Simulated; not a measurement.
Ga(OMe)3 (C₃H₉GaO₃). The state is a singlet with charge 0. Geometry PBE-D4/def2-SVP, basis def2-TZVP.

```xyz
16

Ga    0.000   -0.001    0.000
O     1.422    1.081    0.127
C     2.737    0.631   -0.157
H     2.793   -0.440   -0.454
H     3.387    0.768    0.737
H     3.176    1.235   -0.983
O    -1.637    0.626    0.368
C    -1.854    1.969    0.769
H    -0.926    2.582    0.814
H    -2.325    1.995    1.778
H    -2.555    2.468    0.061
O     0.215   -1.710   -0.492
C    -0.883   -2.600   -0.612
H    -0.722   -3.489    0.038
H    -0.966   -2.964   -1.662
H    -1.861   -2.149   -0.333
```

```json
{"run": "A", "HOMO (eV)": "-7.81", "LUMO (eV)": "-0.84"}
{"run": "B", "HOMO (eV)": "-6.58", "LUMO (eV)": "-1.55"}
{"run": "C", "HOMO (eV)": "-6.19", "LUMO (eV)": "-1.69"}
{"run": "D", "HOMO (eV)": "-9.34", "LUMO (eV)": "0.07"}
{"run": "E", "HOMO (eV)": "-6.25", "LUMO (eV)": "-1.84"}
```

Q: The runs used BHLYP, PBE, PBE0, r2SCAN, revPBE. Estimate which is which.

A: A PBE0 (25 % exact exchange); B r2SCAN (0 % exact exchange); C revPBE (0 % exact exchange); D BHLYP (50 % exact exchange); E PBE (0 % exact exchange). Exact exchange lowers occupied and raises empty levels; among semilocal functionals meta-GGAs tend to open the gap a little, and such runs are hard to tell apart. The gap grows from 4.41 eV (PBE) to 9.41 eV (BHLYP).

Cost: 5 timed runs behind this (inputs of 16 atoms) took 3.4 to 7.5 s of wall time each (median 6.5 s), on 4 threads of Arm Neoverse V2. For example: PBE-D4/def2-TZVP single point, 4.1 s. Launch command: `dft run in.yaml --threads 4 --pin off --events-out ev --progress --plain --max-ram 8704MiB`. The hosts were shared with other jobs. The program was a development build.
